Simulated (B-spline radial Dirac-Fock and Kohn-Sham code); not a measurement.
## Width and fluorescence yield of the K (1s) hole, Ra to Cf

Model: a relativistic independent-particle model: LDA orbitals of the hole state, radiative multipoles to third order, Auger rates from the Coulomb interaction with a continuum orbital, Dirac-Fock energies. Program: a radial finite-basis atomic code. Free neutral atoms. Recommended widths: Campbell and Papp (2001); yields: xraylib tables.

| Z | element | Γ (eV) | recommended Γ | ω | tabulated ω |
| --- | --- | --- | --- | --- | --- |
| 88 | Ra | 77.8 | 80.6 | 0.975 | 0.968 |
| 89 | Ac | 81.4 | 84.4 | 0.976 | 0.969 |
| 90 | Th | 85.1 | 88.2 | 0.977 | 0.969 |
| 91 | Pa | 89.0 | 92.1 | 0.977 | 0.970 |
| 92 | U | 92.9 | 96.3 | 0.978 | 0.970 |
| 93 | Np | ? | ? | ? | ? |
| 94 | Pu | 101 | – | 0.979 | 0.971 |
| 95 | Am | 105 | – | 0.979 | 0.971 |
| 96 | Cm | 110 | – | 0.980 | 0.972 |
| 97 | Bk | 114 | – | 0.980 | 0.972 |
| 98 | Cf | 119 | – | 0.981 | 0.972 |

Q: What does the model give for Np?

A: Γ = 97.0 eV, ω = 0.978; the tabulated yield is 0.971.

Values without a named source are computed, but for edge energies of neutral atoms, which are taken from tables.
